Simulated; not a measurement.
`C=CB(C)Cl` + H₂ → `CBCl` + `C=C` at 500 K and 1 bar (hydrogenolysis of a B–C bond).

Program: an electronic-structure code. Geometries: PBE0-D4/def2-TZVP. ΔE: electronic, gas phase. CCSD(T)/CBS adds triple-zeta CCSD(T) − MP2 to the extrapolated MP2 energy (def2 sets, frozen cores). This one scheme is used for every species. One conformer a species, not always the lowest.

```
    species  CCSD(T)/CBS energy (Eh)  H − E (kJ/mol)  S (J/(mol·K))
`C=CB(C)Cl`               -602.37873           266.1          406.0
         H₂                 -1.17544            41.0          145.5
     `CBCl`               -525.07110           160.2          325.9
      `C=C`                -78.48111           155.1          245.3
```

H − E and S are ideal-gas, rigid-rotor, harmonic terms from PBE0-D4/def2-TZVP, for one conformer and one mirror image of each species. For small species the MP2-based limit differs from directly extrapolated CCSD(T) by up to some mEh (0.8 for H₂); such offsets cancel only in part. 1 Eh = 2625.50 kJ/mol, R = 8.31446 J/(mol·K).

By hand: ΔE, ΔH, ΔS and ΔG.

ΔE = (-525.07110) + (-78.48111) − (-602.37873) − (-1.17544) = 0.00196 Eh = 5.1 kJ/mol. Δ(H − E) = 160.2 + 155.1 − 266.1 − 41.0 = 8.2, so ΔH = 13.3 kJ/mol. ΔS = 325.9 + 245.3 − 406.0 − 145.5 = 19.7 J/(mol·K). ΔG = 13.3 − 500 × (19.7)/1000 = 3.5 kJ/mol.

By hand: the equilibrium constant, and the temperature at which ΔG would vanish if ΔH and ΔS stayed fixed.

log₁₀ K = −ΔG/(RT ln 10) = -0.4. ΔG = 0 at ΔH/ΔS = 675 K, though so small a ΔS makes that figure unsure.

TΔS isn't small against ΔH here. The sign of ΔG lies within the doubt. A doubt of 5 kJ/mol in ΔE shifts log₁₀ K by 0.5 here. Other conformers and mirror images would add mixing entropy, several J/(mol·K) or more a flexible species. Modes under 60 cm⁻¹, often nearly free rotors, make the harmonic entropy too high. These are equilibria of isolated gas molecules and say nothing of rates. Largest T1 diagnostic: 0.011 (customary marks: 0.02 for closed shells, 0.045 for open ones).

Wall-clock times of runs on species here (2 to 11 atoms): PBE0-D4/def2-TZVP relaxation (4 runs), 0.15 to 82 s each; PBE0-D4/def2-TZVP vibrational analysis (4 runs), 0.15 s to 2 min each. They ran on 2 to 4 threads of AMD EPYC 7R13 or Arm Neoverse V2 (where recorded). Some hosts were shared, and the program was a development build.
